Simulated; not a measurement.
Species: SiH2Br, charge 0, doublet. SiH2Br (SMILES [SiH2]Br, doublet).
B3LYP-D3(BJ)/def2-TZVP minimum from the program:
```xyz
4

Si    -1.5150     0.0574     0.0113
Br     0.7199     0.0123    -0.0145
H     -1.9740    -0.3425     1.3653
H     -2.0126    -0.8920    -1.0157
```
Charge 0, spin multiplicity 2.

Total energies in def2-TZVPP, 13 correlated electrons, 19 frozen orbitals. UHF or UKS for unpaired electrons; spin-orbit terms are left out. Cores are frozen in correlated methods (noble-gas shells, and filled d and f shells in the p block). No relativity. Spin-orbit terms, left out, reach several kcal/mol for Br and I, and more for heavier atoms.

```json
[
 {"method": "HF", "program": "unnamed code", "energy (Eh)": "-2862.52861", "minus CCSDT(Q) (mEh)": "311.20"},
 {"method": "MP2", "program": "unnamed code", "energy (Eh)": "-2862.79390", "minus CCSDT(Q) (mEh)": "45.91"},
 {"method": "CCSD", "program": "unnamed code", "energy (Eh)": "-2862.82689", "minus CCSDT(Q) (mEh)": "12.93"},
 {"method": "CCSD(T)", "program": "unnamed code", "energy (Eh)": "-2862.83822", "minus CCSDT(Q) (mEh)": "1.59"},
 {"method": "CCSDT(Q)", "program": "unnamed code", "energy (Eh)": "-2862.83982", "minus CCSDT(Q) (mEh)": "0.00"}
]
```

Rough core times of the program's runs on a shared machine: CCSD(T) 20 s, CCSDT(Q) 40 min.
